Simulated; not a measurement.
Species: Tb II. Configuration: [Xe] 4f9 5d1 (not the ground configuration). Calculated with a radial shooting solver on a logarithmic mesh with Libxc functionals: Dirac Kohn-Sham, PBE, spin-unpolarised, spherical densities, finite nucleus; open shells are shared between the two j in proportion to 2j + 1; Fermi nuclear charge, rms radius 5.06 fm.

Unscreened Slater integrals over Kohn-Sham orbitals (eV). Large and small components are both included. Empty in this configuration: 6s1/2.

| integral | value |
|---|---|
| F0(5d5/2,5d5/2) | 8.2366 |
| F2(5d5/2,5d5/2) | 4.0112 |
| F4(5d5/2,5d5/2) | 2.5555 |
| F0(5d5/2,5d3/2) | 8.3688 |
| F2(5d5/2,5d3/2) | 4.0761 |
| G2(5d5/2,5d3/2) | 4.0741 |
| G4(5d5/2,5d3/2) | 2.5969 |
| F0(5d5/2,4f7/2) | 10.999 |
| F2(5d5/2,4f7/2) | 2.3764 |
| F4(5d5/2,4f7/2) | 1.1348 |
| G1(5d5/2,4f7/2) | 1.3518 |
| G3(5d5/2,4f7/2) | 0.96575 |
| G5(5d5/2,4f7/2) | 0.70561 |
| F0(5d5/2,4f5/2) | 11.024 |
| F2(5d5/2,4f5/2) | 2.3327 |
| F4(5d5/2,4f5/2) | 1.1036 |
| G1(5d5/2,4f5/2) | 1.2775 |
| G3(5d5/2,4f5/2) | 0.92408 |
| G5(5d5/2,4f5/2) | 0.67774 |
| F0(5d5/2,6s1/2) | 6.9695 |
| G2(5d5/2,6s1/2) | 2.6146 |
| F0(5d3/2,5d3/2) | 8.5075 |
| F2(5d3/2,5d3/2) | 4.1489 |
| F0(5d3/2,4f7/2) | 11.325 |
| F2(5d3/2,4f7/2) | 2.5263 |
| G3(5d3/2,4f7/2) | 1.0456 |
| G5(5d3/2,4f7/2) | 0.76322 |
| F0(5d3/2,4f5/2) | 11.352 |
| F2(5d3/2,4f5/2) | 2.4815 |
| G1(5d3/2,4f5/2) | 1.3925 |
| G3(5d3/2,4f5/2) | 1.0029 |
| F0(5d3/2,6s1/2) | 7.0390 |
| G2(5d3/2,6s1/2) | 2.5404 |
| F0(4f7/2,4f7/2) | 28.294 |
| F2(4f7/2,4f7/2) | 12.942 |
| F4(4f7/2,4f7/2) | 8.0298 |
| F6(4f7/2,4f7/2) | 5.7526 |
| F0(4f7/2,4f5/2) | 28.576 |
| F2(4f7/2,4f5/2) | 13.093 |
| F4(4f7/2,4f5/2) | 8.1275 |
| G2(4f7/2,4f5/2) | 13.064 |
| G4(4f7/2,4f5/2) | 8.1103 |
| G6(4f7/2,4f5/2) | 5.8116 |
| F0(4f7/2,6s1/2) | 8.2380 |
| G3(4f7/2,6s1/2) | 0.33184 |
| F0(4f5/2,4f5/2) | 28.865 |
| F2(4f5/2,4f5/2) | 13.250 |
| F4(4f5/2,4f5/2) | 8.2289 |
| F0(4f5/2,6s1/2) | 8.2496 |
| G3(4f5/2,6s1/2) | 0.31673 |
| F0(6s1/2,6s1/2) | 6.3366 |

Time and hardware: the calculation behind this took 0.18 s (wall time) on one thread (processor not recorded).
